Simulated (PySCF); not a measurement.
Members of one series of related molecules.

All values: CAM-B3LYP/def2-SVPD (PySCF) at GFN2-xTB geometries, gas phase, one conformer each. Core orbitals are frozen in the response; Δα² is half the sum of the squared differences of the principal polarisabilities.

**Question.** Rank by mean static polarisability, highest first.
A. `C[Si@@H](O)S`
B. `C[Si@@](O)(S)C(=O)O`
C. `CS[Si@](C)(O)S`
D. `O[Si@@](S)(OC(=O)C)C`
E. `C[Si@](O)(S)C[SiH3]`
F. `C[Si@@](O)(S)C=O`

**Answer.** E (15.12 Å³), C (14.21 Å³), D (13.26 Å³), B (12.03 Å³), F (11.43 Å³), A (9.43 Å³).

**Question.** Rank by polarisability anisotropy Δα, lowest first.
A. `[CH2:1]=[C:2]([CH3:3])[Si@:4]([CH3:5])([OH:6])[SH:7]` with C1–C2–Si4–C5 109°, C2–Si4–O6–H -56°, C2–Si4–S7–H 172°
B. `[CH3:1][S:2][Si@:3]([CH3:4])([OH:5])[SH:6]` with C1–S2–Si3–C4 63°, S2–Si3–O5–H -76°, S2–Si3–S6–H -26°
C. `[CH3:1][Si:2]([CH3:3])([OH:4])[SH:5]` with C1–Si2–O4–H 65°, C1–Si2–S5–H 113°
D. `[CH3:1][Si@@:2]([OH:3])([SH:4])[C:5](=[O:6])[OH:7]` with C1–Si2–O3–H 177°, C1–Si2–S4–H 71°, C1–Si2–C5–O6 -41°, Si2–C5–O7–H 179°
E. `[CH3:1][Si@:2]([OH:3])([SH:4])[O:5][CH:6]=[O:7]` with C1–Si2–O3–H 81°, C1–Si2–S4–H 151°, C1–Si2–O5–C6 -94°, Si2–O5–C6–O7 2°
F. `[CH3:1][Si@:2]([OH:3])([SH:4])[CH2:5][SiH3:6]` with C1–Si2–O3–H -60°, C1–Si2–S4–H 179°, C1–Si2–C5–Si6 -62°

**Answer.** D (1.29 Å³), C (1.92 Å³), E (2.51 Å³), A (3.14 Å³), B (3.99 Å³), F (4.35 Å³).

**Question.** Rank by dipole moment, highest first.
A. `[CH3:1][CH2:2][Si@@:3]([CH3:4])([OH:5])[SH:6]` with C1–C2–Si3–C4 -60°, C2–Si3–O5–H 61°, C2–Si3–S6–H 180°
B. `[CH3:1][Si:2]([CH3:3])([OH:4])[SH:5]` with C1–Si2–O4–H 65°, C1–Si2–S5–H 113°
C. `[CH3:1][Si@@:2]([OH:3])([SH:4])[CH:5]=[O:6]` with C1–Si2–O3–H 76°, C1–Si2–S4–H 62°, C1–Si2–C5–O6 -38°
D. `[CH3:1][Si@:2]([OH:3])([SH:4])[CH2:5][SiH3:6]` with C1–Si2–O3–H -60°, C1–Si2–S4–H 179°, C1–Si2–C5–Si6 -62°
E. `[CH3:1][S:2][Si@:3]([CH3:4])([OH:5])[SH:6]` with C1–S2–Si3–C4 63°, S2–Si3–O5–H -76°, S2–Si3–S6–H -26°
F. `[CH2:1]=[C:2]([CH3:3])[Si@:4]([CH3:5])([OH:6])[SH:7]` with C1–C2–Si4–C5 109°, C2–Si4–O6–H -56°, C2–Si4–S7–H 172°

**Answer.** B (2.92 D), C (2.74 D), E (1.50 D), A (1.30 D), F (1.13 D), D (0.78 D).

All values together:

| SMILES | change | formula | μ (D) | HOMO (eV) | LUMO (eV) | α (Å³) | Δα (Å³) | electrons | α per electron (Å³) |
| --- | --- | --- | --- | --- | --- | --- | --- | --- | --- |
| C[Si@@H](O)S | parent | CH6OSSi | 0.76 | -8.61 | 0.68 | 9.43 | 2.08 | 50 | 0.189 |
| C[Si@](O)(S)C[SiH3] | H on Si replaced by CH2SiH3 | C2H10OSSi2 | 0.78 | -8.56 | 0.71 | 15.12 | 4.35 | 74 | 0.204 |
| C[Si@](O)(S)OC=O | H on Si replaced by OCHO | C2H6O3SSi | 1.24 | -9.05 | 0.61 | 11.50 | 2.51 | 72 | 0.160 |
| CS[Si@](C)(O)S | H on Si replaced by SCH3 | C2H8OS2Si | 1.50 | -8.22 | 0.71 | 14.21 | 3.99 | 74 | 0.192 |
| C[Si](C)(O)S | H on Si replaced by CH3 | C2H8OSSi | 2.92 | -8.37 | 0.67 | 11.14 | 1.92 | 58 | 0.192 |
| CO[Si@](C)(O)S | H on Si replaced by OCH3 | C2H8O2SSi | 1.05 | -8.64 | 0.74 | 11.44 | 1.31 | 66 | 0.173 |
| C=C(C)[Si@](C)(O)S | H on Si replaced by isopropenyl | C4H10OSSi | 1.13 | -8.54 | 0.72 | 14.59 | 3.14 | 72 | 0.203 |
| CC[Si@@](C)(O)S | H on Si replaced by C2H5 | C3H10OSSi | 1.30 | -8.54 | 0.79 | 12.91 | 2.82 | 66 | 0.196 |
| CC(=O)O[Si@@](C)(O)S | H on Si replaced by OCOCH3 | C3H8O3SSi | 1.71 | -8.81 | 0.75 | 13.26 | 2.76 | 80 | 0.166 |
| C[Si@@](O)(S)C=O | H on Si replaced by CHO | C2H6O2SSi | 2.74 | -8.34 | -0.57 | 11.43 | 1.30 | 64 | 0.179 |
| C[Si@@](O)(S)C(=O)O | H on Si replaced by COOH | C2H6O3SSi | 1.32 | -8.78 | 0.14 | 12.03 | 1.29 | 72 | 0.167 |
| C[Si](O)(O)S | H on Si replaced by OH | CH6O2SSi | 0.86 | -8.68 | 0.51 | 9.76 | 1.80 | 58 | 0.168 |

Conformers: `[CH3:1][Si@@H:2]([OH:3])[SH:4]` with C1–Si2–O3–H 152°, C1–Si2–S4–H 56°; `[CH3:1][Si@:2]([OH:3])([SH:4])[CH2:5][SiH3:6]` with C1–Si2–O3–H -60°, C1–Si2–S4–H 179°, C1–Si2–C5–Si6 -62°; `[CH3:1][Si@:2]([OH:3])([SH:4])[O:5][CH:6]=[O:7]` with C1–Si2–O3–H 81°, C1–Si2–S4–H 151°, C1–Si2–O5–C6 -94°, Si2–O5–C6–O7 2°; `[CH3:1][S:2][Si@:3]([CH3:4])([OH:5])[SH:6]` with C1–S2–Si3–C4 63°, S2–Si3–O5–H -76°, S2–Si3–S6–H -26°; `[CH3:1][Si:2]([CH3:3])([OH:4])[SH:5]` with C1–Si2–O4–H 65°, C1–Si2–S5–H 113°; `[CH3:1][O:2][Si@:3]([CH3:4])([OH:5])[SH:6]` with C1–O2–Si3–C4 -72°, O2–Si3–O5–H -38°, O2–Si3–S6–H 169°; `[CH2:1]=[C:2]([CH3:3])[Si@:4]([CH3:5])([OH:6])[SH:7]` with C1–C2–Si4–C5 109°, C2–Si4–O6–H -56°, C2–Si4–S7–H 172°; `[CH3:1][CH2:2][Si@@:3]([CH3:4])([OH:5])[SH:6]` with C1–C2–Si3–C4 -60°, C2–Si3–O5–H 61°, C2–Si3–S6–H 180°; `[CH3:1][C:2](=[O:3])[O:4][Si@@:5]([CH3:6])([OH:7])[SH:8]` with C1–C2–O4–Si5 -178°, C2–O4–Si5–C6 -86°, O4–Si5–O7–H -44°, O4–Si5–S8–H -152°; `[CH3:1][Si@@:2]([OH:3])([SH:4])[CH:5]=[O:6]` with C1–Si2–O3–H 76°, C1–Si2–S4–H 62°, C1–Si2–C5–O6 -38°; `[CH3:1][Si@@:2]([OH:3])([SH:4])[C:5](=[O:6])[OH:7]` with C1–Si2–O3–H 177°, C1–Si2–S4–H 71°, C1–Si2–C5–O6 -41°, Si2–C5–O7–H 179°; `[CH3:1][Si:2]([OH:3])([OH:4])[SH:5]` with C1–Si2–O3–H -160°, C1–Si2–O4–H -75°, C1–Si2–S5–H -63°.

**Question.** Give the shifts from the parent, `C[Si@@H](O)S`.

**Answer.** 
| SMILES | change in μ (D) | change in HOMO (eV) | change in LUMO (eV) | change in mean α (Å³) |
| --- | --- | --- | --- | --- |
| C[Si@](O)(S)C[SiH3] | +0.02 | +0.05 | +0.03 | +5.69 |
| C[Si@](O)(S)OC=O | +0.48 | -0.44 | -0.07 | +2.07 |
| CS[Si@](C)(O)S | +0.74 | +0.39 | +0.03 | +4.78 |
| C[Si](C)(O)S | +2.16 | +0.24 | -0.01 | +1.71 |
| CO[Si@](C)(O)S | +0.29 | -0.03 | +0.06 | +2.01 |
| C=C(C)[Si@](C)(O)S | +0.37 | +0.07 | +0.04 | +5.16 |
| CC[Si@@](C)(O)S | +0.54 | +0.07 | +0.11 | +3.48 |
| CC(=O)O[Si@@](C)(O)S | +0.95 | -0.20 | +0.07 | +3.83 |
| C[Si@@](O)(S)C=O | +1.98 | +0.27 | -1.25 | +2.00 |
| C[Si@@](O)(S)C(=O)O | +0.56 | -0.17 | -0.54 | +2.60 |
| C[Si](O)(O)S | +0.10 | -0.07 | -0.17 | +0.33 |

**Question.** How closely does the mean polarisability follow the number of electrons in this set?

**Answer.** The correlation coefficient is 0.80; α per electron runs from 0.160 to 0.204 Å³.

Timing: 12 timed runs behind this (TDDFT CAM-B3LYP/def2-SVPD; inputs of 10 to 17 atoms) took 22 s to 2.2 min of wall time each (median 69 s), on one thread of various AMD EPYC, Arm Neoverse and Intel Xeon processors. The hosts were shared, so the times are rough.
